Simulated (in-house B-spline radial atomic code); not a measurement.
## Response and correlation of the thorium ion Th⁸⁺

Closed shell [Xe] 4f14 5d10 6s2 (6p1/2)2. Computed with a B-spline radial code for spherical atoms: Dirac-Hartree-Fock, relativistic RPA (time-dependent Dirac-Hartree-Fock) for the response and second-order many-body perturbation theory for correlation, no-pair Dirac-Coulomb Hamiltonian, finite nucleus.

The shells are closed in jj coupling only; the real ground state mixes other jj configurations.

| multipole (bohr³, bohr⁵, bohr⁷) | uncoupled | coupled RPA |
| --- | --- | --- |
| dipole | 3.5433 | ? |
| quadrupole | 8.6755 | 12.327 |
| octupole | 19.222 | 23.228 |

Question: What is the coupled dipole polarisability?

Answer: 3.0263 atomic units, -15 % against the uncoupled value.

Question: Which subshells carry the dipole polarisability?

Answer: 6p1/2 42.5 %, 6s1/2 41.1 %, 5d5/2 11.2 %.

Question: What does the dipole shielding factor come to?

Answer: The dipole shielding factor is 0.910, against the exact N/Z = 82/90 = 0.911 of the non-relativistic theorem.

Dipole polarisability at imaginary frequency:

| u (Eh) | α(iu) (bohr³) |
| --- | --- |
| 0 | 3.026 |
| 1.35 | 1.869 |
| 4.05 | 0.6917 |
| 8.1 | 0.2773 |
| 13.5 | 0.1302 |
| 27 | 0.04572 |
| 54 | 0.01515 |
| 135 | 0.003008 |

Question: What dispersion coefficients follow for two such ions (the dispersion part alone)?

Answer: C6 = (3/π)∫α(iu)²du = 13.13 hartree·bohr⁶ and C8 = 178.3 hartree·bohr⁸.

Lowest J = 1 odd-parity excitations:

```json
{"energy (eV)": "30.462", "oscillator strength": "0.721", "leading channel": "6s1/2 → p3/2", "weight": "0.934"}
{"energy (eV)": "37.955", "oscillator strength": "2.72", "leading channel": "6p1/2 → d3/2", "weight": "0.947"}
{"energy (eV)": "46.727", "oscillator strength": "0.35", "leading channel": "6p1/2 → s1/2", "weight": "0.996"}
{"energy (eV)": "69.333", "oscillator strength": "0.00812", "leading channel": "6p1/2 → d3/2", "weight": "0.947"}
{"energy (eV)": "73.311", "oscillator strength": "0.0026", "leading channel": "6p1/2 → s1/2", "weight": "0.688"}
{"energy (eV)": "73.778", "oscillator strength": "0.145", "leading channel": "6s1/2 → p1/2", "weight": "0.65"}
{"energy (eV)": "77.854", "oscillator strength": "0.0592", "leading channel": "6s1/2 → p3/2", "weight": "0.977"}
{"energy (eV)": "80.148", "oscillator strength": "0.671", "leading channel": "5d5/2 → p3/2", "weight": "0.959"}
```

Second-order correlation energy by the highest angular momentum of the excited pair (hartree): s -0.03732, p -0.3162, d -0.8407, f -1.884, g -1.599, h -0.577, i -0.2661, k -0.134.

Question: What is the second-order correlation energy at the partial-wave limit?

Answer: The listed waves sum to -5.6548 hartree; extrapolating the increments as (l + 1/2)⁻⁴ gives -5.9288 hartree, -1.97 eV per electron.

The calculation behind this needed 15 s of wall time on one thread (processor not recorded).
